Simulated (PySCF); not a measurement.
Level of theory: PySCF with PBE-D3(BJ)/def2-TZVP // B3LYP-D3(BJ)/def2-SVP. All species are isolated molecules in the gas phase. One relaxed conformer stands for a flexible species; it need not be the lowest. Excitations are Tamm–Dancoff values on a coarser integration grid. The basis has no diffuse functions, so Rydberg states are missing or too high.

Reference species: [In(CH3)3(NH3)] (neutral, multiplicity 1).

```yaml
S1 excitation (TDA): 4.36 eV
LUMO: -0.95 eV
HOMO–LUMO gap: 4.32 eV
HOMO: -5.27 eV
```

After one change: the S1 excitation (TDA) increases by 0.20 eV; the LUMO goes up by 0.09 eV; the HOMO–LUMO gap increases by 0.20 eV; the HOMO falls by 0.11 eV.

**Question.** Name the change that produced these shifts. The new species is one of these.
A) [In(CH3)3(O(CH3)2)]
B) [In(CH3)3(NCH)]
C) [In(CH3)3(CH3CN)]
D) [In(CH3)3(CH3OH)]

**Answer.** D, [In(CH3)3(CH3OH)]
